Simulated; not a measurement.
Start from `O[B-]1(Cl)OC=CC=[O+]1` and change one atom or group to get `[CH3][Al-]1([CH3])[O]C=CC=[O+]1`.

PBE0-D4/def2-TZVP geometries, multiplicity 1. Each molecule was computed in one conformer, which needn't be the lowest.

```
                                          property  `O[B-]1(Cl)OC=CC=[O+]1`
               HOMO–LUMO gap (PBE/def2-TZVPP) / eV                     3.18
              HOMO–LUMO gap (PBE0/def2-TZVPP) / eV                     5.34
               LUMO energy (B3LYP/def2-TZVPP) / eV                    -2.94
size of the dipole moment (ωB97M-V/def2-TZVPP) / D                     4.67
                LUMO energy (PBE0/def2-TZVPP) / eV                    -2.72
  size of the dipole moment (B3LYP/def2-TZVPP) / D                     4.61
```

Question: Give the same properties after the change, and the shifts. (Estimate.)

Answer: the program gave:
```tsv
property	`[CH3][Al-]1([CH3])[O]C=CC=[O+]1`	shift
HOMO–LUMO gap (PBE/def2-TZVPP) / eV	2.50	-0.68
HOMO–LUMO gap (PBE0/def2-TZVPP) / eV	4.60	-0.74
LUMO energy (B3LYP/def2-TZVPP) / eV	-2.53	0.41
size of the dipole moment (ωB97M-V/def2-TZVPP) / D	3.83	-0.84
LUMO energy (PBE0/def2-TZVPP) / eV	-2.30	0.42
size of the dipole moment (B3LYP/def2-TZVPP) / D	3.81	-0.80
```

With PBE0 the HOMO rises by 1.16 eV and the LUMO rises by 0.42 eV, so the gap narrows by about 0.74 eV. PBE moves the HOMO by 1.07 eV and ωB97M-V by 1.14 eV. Dipoles are sizes alone; their direction can turn.

B3LYP here is the variant with VWN-RPA as its local correlation; programs differ in this.

Wall times of runs on species here (12 to 17 atoms): PBE0-D4/def2-TZVPP single point (2 runs), 2.7 to 2.8 s each on 4 to 8 threads, plus one NVIDIA H100 GPU for one of the runs; PBE0-D4/def2-TZVP vibrational analysis, 2.8 min on 8 threads. They ran on AMD EPYC 7B13 or AMD EPYC 7R13. The hosts and some GPUs were shared, so the times are rough. The program was a development build.
